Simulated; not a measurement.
Correlation energies of `O=C1OC[Se]1` by basis set

```json
{"atom": "O1", "x (Å)": "2.063", "y (Å)": "1.180", "z (Å)": "0.326"}
{"atom": "C2", "x (Å)": "1.003", "y (Å)": "0.700", "z (Å)": "0.155"}
{"atom": "O3", "x (Å)": "0.685", "y (Å)": "-0.615", "z (Å)": "0.136"}
{"atom": "C4", "x (Å)": "-0.724", "y (Å)": "-0.576", "z (Å)": "-0.110"}
{"atom": "Se5", "x (Å)": "-0.791", "y (Å)": "1.375", "z (Å)": "-0.176"}
{"atom": "H6", "x (Å)": "-1.273", "y (Å)": "-1.007", "z (Å)": "0.725"}
{"atom": "H7", "x (Å)": "-0.963", "y (Å)": "-1.057", "z (Å)": "-1.056"}
```

The species carries charge 0 and has multiplicity 1. Correlated methods include outer-core shells of Se, which these sets cover unevenly. Scalar relativity is left out up to krypton. All single points use the PBE0-D4/def2-TZVP geometry. Frozen core, restricted reference.

```json
{"basis": "def2-SVP", "HF (Eh)": "-2625.96460", "MP2 corr.": "-0.85547"}
{"basis": "def2-TZVPP", "HF (Eh)": "-2626.53966", "MP2 corr.": "-1.04764"}
{"basis": "def2-QZVPP", "HF (Eh)": "-2626.59686", "MP2 corr.": "-1.40756"}
```

Task: Estimate the CCSD correlation energy and the (T) correction in each basis where they were run (hartree).

Result: 
```
     basis  CCSD corr.       (T)
  def2-SVP    -0.86866  -0.03051
def2-TZVPP    -1.05158  -0.04893
```

Wall-clock times of runs on this molecule (7 atoms): PBE0-D4/def2-SVP single point, 1 s; PBE0-D4/def2-TZVPP single point, 1.9 s; PBE0-D4/def2-QZVPP single point, 4.9 s; MP2/def2-QZVPP single point, 13 s; PBE0-D4/def2-TZVP relaxation, 14 s; PBE0-D4/def2-TZVP vibrational analysis, 74 s. They ran on 4 threads of virtual AMD Turin. The hosts were shared, and the program was a development build.
